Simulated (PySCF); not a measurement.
# How exact exchange moves a shielding

Molecule: `InChI=1S/C2H4BBrF2/c4-2-1-3(5)6/h1-2H2`.

Cartesian coordinates in Å; atom numbers follow the order of the lines, from 1:
```xyz
10

F     1.327   -0.233   -1.743
B     1.414    0.262   -0.521
F     2.592    0.735   -0.161
C     0.193    0.304    0.460
C    -1.031   -0.435   -0.029
Br   -2.519   -0.307    1.223
H     0.521   -0.078    1.441
H    -0.041    1.370    0.638
H    -0.844   -1.510   -0.155
H    -1.405   -0.037   -0.980
```

GIAO shieldings (ppm, equivalent atoms averaged) in PySCF on the PBE0-D3(BJ)/def2-SVP geometry, basis pcSseg-2, gas phase, non-relativistic:

| functional | exact exchange (%) | σ(F1/F3) | σ(B2) | σ(C5) | σ(C4) |
| --- | --- | --- | --- | --- | --- |
| BLYP | 0 | 230.6 | 64.2 | 132.6 | 150.3 |
| BP86 | 0 | 229.4 | 67.0 | 137.9 | 155.3 |
| PBE | 0 | 227.6 | 66.1 | 138.4 | 155.5 |
| B3LYP | 20 | 245.5 | 68.6 | 138.6 | 156.0 |
| PBE0 | 25 | 247.1 | 71.5 | 145.2 | 162.1 |
| mPW1PW91 | 25 | 248.3 | 71.6 | 144.3 | 161.5 |
| HF | 100 | 295.5 | 86.8 | 157.0 | 172.7 |

Task: Fit each shielding as a line in the percentage of exact exchange.

Result: σ(F1/F3) = 230.2 + 0.66 x (rms 1.5 ppm); σ(B2) = 65.7 + 0.21 x (rms 1.0 ppm); σ(C5) = 136.9 + 0.21 x (rms 2.5 ppm); σ(C4) = 154.4 + 0.19 x (rms 2.3 ppm). The functionals also differ in their semilocal parts, which the line can't hold; Hartree–Fock has no correlation at all.

Task: What does the line predict for BHandHLYP (50 %), and what does the run give?

Result: σ(F1/F3): 263.2 predicted, 265.8 computed; σ(B2): 76.2 predicted, 75.1 computed; σ(C5): 147.4 predicted, 146.2 computed; σ(C4): 163.9 predicted, 162.8 computed ppm.

Timing: 8 timed runs behind this (inputs of 10 atoms) needed 44 to 81 s of wall time each (median 59 s), on one thread of Arm Neoverse N1 or Arm Neoverse V1. Among them: HF/pcSseg-2 NMR shielding, 44 s; PBE0/pcSseg-2 NMR shielding, 50 s; BHandHLYP/pcSseg-2 NMR shielding, 50 s; B3LYP/pcSseg-2 NMR shielding, 69 s; PBE/pcSseg-2 NMR shielding, 80 s; BP86/pcSseg-2 NMR shielding, 81 s. The times give a sense of scale, and aren't a controlled comparison. The hosts were shared, so the times are rough.
